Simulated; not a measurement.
Program: an electronic-structure code. Geometries: PBE0-D4/def2-TZVP. ΔE: electronic, gas phase. CCSD(T)/CBS adds triple-zeta CCSD(T) − MP2 to the extrapolated MP2 energy (def2 sets, frozen cores). DFT in def2-TZVPP. For Se outer-core shells are correlated without core-valence functions, which leaves a few kJ/mol of doubt a bond. Scalar relativity is left out up to krypton. Each species was taken in one conformer, which may not be the lowest. Close contacts that the SMILES don't draw, and that count in the energies: B···O 1.95 Å in `O=CB[SiH2]F`.

Consider the substitution at a C–B bond: `O=CB[SiH2]F` + `B[SeH]` → `B[Se]C=O` + `B[SiH2]F`.

CCSD(T)/CBS gives +0.07 eV.

Q: Another level gave +0.08 eV. Which?
A. BHLYP-D4/def2-TZVPP
B. HF/def2-TZVPP
C. BLYP-D4/def2-TZVPP
D. PBE0/def2-TZVPP

A: D. PBE0 0.08, BLYP-D4 0.04, HF/def2-TZVPP -0.12, BHLYP-D4 -0.01 eV.

Largest T1 diagnostic among the species: 0.019.

From BLYP to BHLYP (50 % exact exchange), in def2-TZVPP and without D4, ΔE moves by −0.05 eV. Leaving LDA and LC-ωPBE aside and taking each functional with its dispersion term where it has one, the values, not all of them listed here, spread over 0.13 eV, from BHLYP-D4 to PBE-D4. LDA lies +0.12 eV from PBE without D4. At CCSD(T), def2-SVP lies +0.15 eV from the extrapolated value and def2-TZVPP −0.00 eV.

CCSD(T)/CBS has its own doubt, a few kJ/mol and more with outer-core shells, so smaller differences from it don't rank the levels.

Wall times of runs on species here (5 to 9 atoms): BLYP-D4/def2-TZVPP single point (4 runs), 0.9 to 3.2 s each; BHLYP-D4/def2-TZVPP single point (4 runs), 1.1 to 4.6 s each; CCSD(T)/def2-SVP single point (4 runs), 0.75 to 6.5 s each; PBE0-D4/def2-TZVP vibrational analysis (4 runs), 31 s to 3.3 min each. They ran on 2 threads of Arm Neoverse V1 or Intel Xeon Platinum 8488C (where recorded). Some hosts were shared, and the program was a development build.
